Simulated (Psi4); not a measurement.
C$_{4}$H$_{5}$O$_{3}$, charge -1, singlet, at a GFN2-xTB geometry of the parent state (a state made from the parent by changing its charge) (a gas-phase anion, which may not be bound at this level); M06-2X/6-31G (Psi4).

The Psi4 input:
```
memory 2 GB

molecule mol {
-1 1
C    -2.150676    0.743504    0.151588
C    -1.059862    0.084257   -0.575047
C    -0.611038   -1.281564    0.062433
O     0.719859   -1.053799    0.455595
C     1.120418    0.184450    0.105027
O     2.200973    0.621093    0.316026
O     0.137886    0.850479   -0.515300
H    -1.923801    1.400522    0.966900
H    -3.167631    0.573783   -0.135743
H    -1.319826   -0.061935   -1.631342
H    -1.209323   -1.534382    0.942044
H    -0.642221   -2.104057   -0.656431
}

set {
  basis 6-31g
  reference rks
}

energy('m06-2x')
print_variables()
```

What does Psi4 print? Leave out banner, timings and long lists.


```
   => Loading Basis Set <=

    Name: 6-31G
    Role: ORBITAL
    Keyword: BASIS

         ---------------------------------------------------------
                                   SCF
               by Justin Turney, Rob Parrish, Andy Simmonett
                          and Daniel G. A. Smith
                              RKS Reference
         ---------------------------------------------------------

  ==> Geometry <==

    Molecular point group: c1
    Full point group: C1

    Geometry (in Angstrom), charge = -1, multiplicity = 1:

       Center              X                  Y                   Z               Mass
    ------------   -----------------  -----------------  -----------------  -----------------
         C           -2.231672487689     0.726573031741     0.146547152004    12.000000000000
         C           -1.140858487689     0.067326031741    -0.580087847996    12.000000000000
         C           -0.692034487689    -1.298494968259     0.057392152004    12.000000000000
         O            0.638862512311    -1.070729968259     0.450554152004    15.994914619570
         C            1.039421512311     0.167519031741     0.099986152004    12.000000000000
         O            2.119976512311     0.604162031741     0.310985152004    15.994914619570
         O            0.056889512311     0.833548031741    -0.520340847996    15.994914619570
         H           -2.004797487689     1.383591031741     0.961859152004     1.007825032230
         H           -3.248627487689     0.556852031741    -0.140783847996     1.007825032230
         H           -1.400822487689    -0.078865968259    -1.636382847996     1.007825032230
         H           -1.290319487689    -1.551312968259     0.937003152004     1.007825032230
         H           -0.723217487689    -2.120987968259    -0.661471847996     1.007825032230

  Running in c1 symmetry.

  Rotational constants: A =      0.19195  B =      0.08100  C =      0.06315 [cm^-1]
  Rotational constants: A =   5754.46446  B =   2428.35194  C =   1893.19330 [MHz]
  Nuclear repulsion =  310.908021999597167

  Charge       = -1
  Multiplicity = 1
  Electrons    = 54
  Nalpha       = 27
  Nbeta        = 27

  ==> Algorithm <==

  SCF Algorithm Type is DF.
  DIIS enabled.
  MOM disabled.
  Fractional occupation disabled.
  Guess Type is SAD.
  Energy threshold   = 1.00e-06
  Density threshold  = 1.00e-06
  Integral threshold = 1.00e-12

  ==> Primary Basis <==

  Basis Set: 6-31G
    Blend: 6-31G
    Number of shells: 45
    Number of basis functions: 73
    Number of Cartesian functions: 73
    Spherical Harmonics?: false
    Max angular momentum: 1

  ==> DFT Potential <==

   => LibXC <=

    Version 7.1.2
    S. Lehtola, C. Steigemann, M. J. T. Oliveira, and M. A. L. Marques,  SoftwareX 7, 1–5 (2018) (10.1016/j.softx.2017.11.002)

   => Composite Functional: M06-2X <=

    Hybrid M06-2X Meta-GGA XC Functional  (10.1007/s00214-007-0310-x)
    Y. Zhao and D. G. Truhlar,  Theor. Chem. Acc., 120, 215, 2008

    Deriv               =              1
    GGA                 =           TRUE
    Meta                =           TRUE

    Exchange Hybrid     =           TRUE
    MP2 Hybrid          =          FALSE

   => Exchange Functionals <=

    1.0000   XC_HYB_MGGA_X_M06_2X

   => Exact (HF) Exchange <=

    0.5400               HF

   => Correlation Functionals <=

    1.0000   XC_MGGA_C_M06_2X

   => LibXC Density Thresholds  <==

    XC_MGGA_C_M06_2X:  1.00E-12
    XC_HYB_MGGA_X_M06_2X:  1.00E-15

   => Molecular Quadrature <=

    Radial Scheme          =       TREUTLER
    Pruning Scheme         =           NONE
    Nuclear Scheme         =       TREUTLER

    Blocking Scheme        =         OCTREE
    BS radius alpha        =              1
    Pruning alpha          =              1
    Radial Points          =             75
    Spherical Points       =            302
    Total Points           =         252643
    Total Blocks           =           1939
[...]

    J tasked:                   Yes
    K tasked:                   Yes
    wK tasked:                   No
    Algorithm:                 Core
    Schwarz Cutoff:           1E-12
    Mask sparsity (%):       1.7264
    Fitting Condition:        1E-10

   => Auxiliary Basis Set <=

  Basis Set: (6-31G AUX)
    Blend: CC-PVDZ-JKFIT
    Number of shells: 213
    Number of basis functions: 692
    Number of Cartesian functions: 692
    Spherical Harmonics?: false
    Max angular momentum: 3

  Minimum eigenvalue in the overlap matrix is 4.6494737500E-03.
  Reciprocal condition number of the overlap matrix is 8.6795745862E-04.
    Using symmetric orthogonalization.

  ==> Pre-Iterations <==

  SCF Guess: Superposition of Atomic Densities via on-the-fly atomic UHF (no occupation information).

   -------------------------
    Irrep   Nso     Nmo
   -------------------------
     A         73      73
   -------------------------
    Total      73      73
   -------------------------

  ==> Iterations <==

                           Total Energy        Delta E     RMS |[F,P]|

   @DF-RKS iter SAD:  -380.43284460312151   -3.80433e+02   0.00000e+00
   @DF-RKS iter   1:  -380.35256126683993    8.02833e-02   1.22113e-02 ADIIS/DIIS
   @DF-RKS iter   2:  -380.26433431500107    8.82270e-02   1.36384e-02 ADIIS/DIIS
   @DF-RKS iter   3:  -380.72858238753793   -4.64248e-01   1.87367e-03 ADIIS/DIIS
   @DF-RKS iter   4:  -380.73601375682858   -7.43137e-03   7.74427e-04 ADIIS/DIIS
   @DF-RKS iter   5:  -380.73723304876819   -1.21929e-03   2.52802e-04 ADIIS/DIIS
   @DF-RKS iter   6:  -380.73742716739662   -1.94119e-04   4.45248e-05 DIIS
   @DF-RKS iter   7:  -380.73744250309295   -1.53357e-05   2.53164e-05 DIIS
   @DF-RKS iter   8:  -380.73744631838247   -3.81529e-06   9.62336e-06 DIIS
   @DF-RKS iter   9:  -380.73744719518425   -8.76802e-07   4.15004e-06 DIIS
   @DF-RKS iter  10:  -380.73744730354531   -1.08361e-07   7.64605e-07 DIIS
  Energy and wave function converged.

  ==> Post-Iterations <==

   Electrons on quadrature grid:
      Ntotal   =   54.0000376067 ; deviation = 3.761e-05

    Orbital Energies [Eh]
    ---------------------

    Doubly Occupied:

[...]
    Virtual:

[...]
      73A      2.282465

    Final Occupation by Irrep:
              A
    DOCC [    27 ]
    NA   [    27 ]
    NB   [    27 ]

  @DF-RKS Final Energy:  -380.73744730354531

   => Energetics <=

    Nuclear Repulsion Energy =            310.9080219995971675
    One-Electron Energy =               -1145.0729768457549653
    Two-Electron Energy =                 477.3298747786823242
    DFT Exchange-Correlation Energy =     -23.9023672360698356
    Empirical Dispersion Energy =           0.0000000000000000
    VV10 Nonlocal Energy =                  0.0000000000000000
    Total Energy =                       -380.7374473035453093

Computation Completed

Properties will be evaluated at   0.000000,   0.000000,   0.000000 [a0]

Properties computed using the SCF density matrix

 Multipole Moments:

 ------------------------------------------------------------------------------------
     Multipole            Electronic (a.u.)      Nuclear  (a.u.)        Total (a.u.)
 ------------------------------------------------------------------------------------

 L = 1.  Multiply by 2.5417464519 to convert [e a0] to [Debye]
 Dipole X            :          8.9335150           -8.1122538            0.8212612
 Dipole Y            :          0.1953192           -1.6957350           -1.5004158
 Dipole Z            :          0.0437575           -0.5048648           -0.4611073
 Magnitude           :                                                    1.7715354

 ------------------------------------------------------------------------------------

  Variable Map:
  ----------------------------------------------------------------------------
[...]
  Array Variable Map:
  ----------------------------------------------------------------------------
[...]
[...]
```
